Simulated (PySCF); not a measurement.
Unrelated species, one level of theory. Computed with TDDFT CAM-B3LYP/def2-SVPD, vertical, gas phase, core orbitals frozen in the response (PySCF 2.14.0, density-fitted response routines). Geometries: GFN2-xTB; one conformer of each isolated species. Triplets are in the Tamm–Dancoff approximation. 'Strongest' means the level of largest summed f among the lowest 8 singlets; it needn't be the same kind of state in each. Ions are computed without counter-ions or solvent.

Problem. Rank by computed lowest singlet excitation energy, lowest first.
A. `C1=CC=PC=C1`
B. `[SiH3]C#P`
C. `C(CC([SiH3])[SiH3])F`
D. `FC1=CC2=C(C=C1)SN=N2`
E. `C(C)([SiH2][SiH3])(F)C`
F. `O=C=C(Cl)CCO[SiH3]`
G. `CN1CCN(C)[PH2+]1`
H. `C(=C/[SiH2]Cl)/COC=O`

Solution. F (2.94 eV), D (3.88 eV), B (4.03 eV), A (4.93 eV), G (5.42 eV), H (5.92 eV), E (6.98 eV), C (7.61 eV).

| SMILES | S1 (eV) | T1 (eV) | first f ≥ 0.01 (nm) | gap (eV) | α (au) | f (strongest) | S1 mainly |
| --- | --- | --- | --- | --- | --- | --- | --- |
| O=C=C(Cl)CCO[SiH3] | 2.94 | 2.52 | 197 | 7.37 | 92.7 | 0.05 | H→L (97%) |
| Fc1ccc2snnc2c1 | 3.88 | 3.09 | 271 | 7.49 | 97.8 | 0.36 | H-1→L (91%) |
| [SiH3]C#P | 4.03 | 3.08 | 193 | 8.59 | 63.4 | 0.94 | H-1/H→L/L+1 (≥84%) |
| c1ccpcc1 | 4.93 | 3.24 | 242 | 7.86 | 79.3 | 0.47 | H→L+1 (55%) |
| CN1CCN(C)[PH2+]1 | 5.42 | 5.07 | 229 | 8.95 | 77.5 | 0.05 | H→L (97%) |
| O=COC/C=C\[SiH2]Cl | 5.92 | 4.21 | 183 | 9.64 | 91.9 | 0.28 | H-3→L+1 (30%) |
| CC(C)(F)[SiH2][SiH3] | 6.98 | 6.16 | 178 | 10.03 | 94.8 | 0.29 | H→L (76%) |
| FCCC([SiH3])[SiH3] | 7.61 | 7.24 | 163 | 10.59 | 91.1 | 0.13 | H→L (89%) |

H and L stand for HOMO and LUMO. A slash joins orbitals within 0.01 eV of each other, whose weights are summed (≥ marks a lower bound).

Mean S1 by what the SMILES shows (count): single bonds only 6.67 eV (3); an aromatic ring 4.41 eV (2); a double or triple bond but no aromatic ring 4.30 eV (3).

Run times: 8 timed runs behind this (TDDFT CAM-B3LYP/def2-SVPD; inputs of 6 to 19 atoms) took 5.2 s to 2 min of wall time each (median 71 s), on one thread of various AMD EPYC, Arm Neoverse and Intel Xeon processors (where recorded). Some hosts were shared with other jobs.
